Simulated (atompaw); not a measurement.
**Logarithmic derivatives: curium (Cm), PAW (atompaw)**

| Property | Result |
| --- | --- |
| Element | Cm |
| Generator | atompaw 4.2.0.5 |
| Type | PAW |
| Functional | PBE |
| Relativity | scalar-relativistic |
| Frozen core | [Xe] 4f14 5d10 6s2 |
| Valence charge | 16 |
| Reference configuration | 5f7 6p6 6d1 7s2 7p0 |
| Partial waves | 7s (bound): rc 3.00 bohr; 7s channel at 5 Ry: rc 3.00 bohr; 6p (bound): rc 2.90 bohr; 7p (bound, empty): rc 3.00 bohr; 6d (bound): rc 3.00 bohr; 6d channel at 3.5 Ry: rc 3.00 bohr; 5f (bound): rc 1.55 bohr; 5f channel at 1.05 Ry: rc 1.55 bohr |
| Local potential | ultrasoft scheme with l = 4 at -0.5 Ry, radius 2.90 bohr |
| Core correction | smooth core density matched at 1.90 bohr |
| Augmentation charge | sinc compensation charge, radius 2.85 bohr; PAW radius 3.00 bohr; waves and projectors: custom polynom2 7 10 vanderbiltortho |

The phase is arctan(r·u′/u) with u = r·R(r), unwrapped; energies in Ry, scanned from -4 to 5 Ry. A pole is an energy at which the radial function vanishes at the test radius. The pseudo phase is shifted by a multiple of π to meet the all-electron one at the reference energy, and phase errors are pseudo minus all-electron; the curves can meet again beyond the range given. Levels narrower than the energy grid can be missing from the lists of poles.

For each channel, where are the poles, and over which energies does the pseudopotential scatter like the atom?

```tsv
channel	radius (bohr)	reference energy (Ry)	poles, all-electron	poles, pseudo	unbroken range about the reference energy with phases within 0.05 rad	phase error 1 Ry above the reference energy (rad)
s	3.02	-0.33	2.01	1.80, 2.98	-3.9 to 2.4	-0.014
p	3.02	-0.08	-1.75, 3.82	-1.75, 3.48	below 4.6	-0.032
d	3.02	-0.15	0.74	0.76	the whole range	+0.007
f	3.02	-0.50	-0.44, 3.70	-0.44, 4.03	below 4.6	+0.001
```

Phases in the p channel:

| E (Ry) | all-electron | pseudo |
| --- | --- | --- |
| -4.00 | 1.381 | 1.380 |
| -3.76 | 1.372 | 1.371 |
| -3.52 | 1.361 | 1.360 |
| -3.28 | 1.347 | 1.346 |
| -3.04 | 1.329 | 1.328 |
| -2.80 | 1.303 | 1.301 |
| -2.56 | 1.258 | 1.256 |
| -2.32 | 1.153 | 1.151 |
| -2.08 | 0.479 | 0.474 |
| -1.84 | -1.462 | -1.462 |
| -1.60 | -1.657 | -1.657 |
| -1.36 | -1.726 | -1.727 |
| -1.12 | -1.770 | -1.771 |
| -0.88 | -1.808 | -1.809 |
| -0.64 | -1.848 | -1.848 |
| -0.40 | -1.893 | -1.893 |
| -0.16 | -1.951 | -1.951 |
| 0.08 | -2.030 | -2.030 |
| 0.32 | -2.151 | -2.152 |
| 0.56 | -2.354 | -2.359 |
| 0.80 | -2.721 | -2.741 |
| 1.04 | -3.304 | -3.349 |
| 1.28 | -3.845 | -3.891 |
| 1.52 | -4.162 | -4.198 |
| 1.76 | -4.337 | -4.367 |
| 2.00 | -4.444 | -4.471 |
| 2.24 | -4.515 | -4.540 |
| 2.48 | -4.566 | -4.590 |
| 2.72 | -4.605 | -4.628 |
| 2.96 | -4.636 | -4.659 |
| 3.20 | -4.661 | -4.686 |
| 3.44 | -4.683 | -4.709 |
| 3.68 | -4.702 | -4.731 |
| 3.92 | -4.720 | -4.751 |
| 4.16 | -4.736 | -4.772 |
| 4.40 | -4.752 | -4.794 |
| 4.64 | -4.768 | -4.817 |
| 4.88 | -4.784 | -4.845 |

Run time: the atompaw run behind this took 11 s on one thread (processor not recorded).
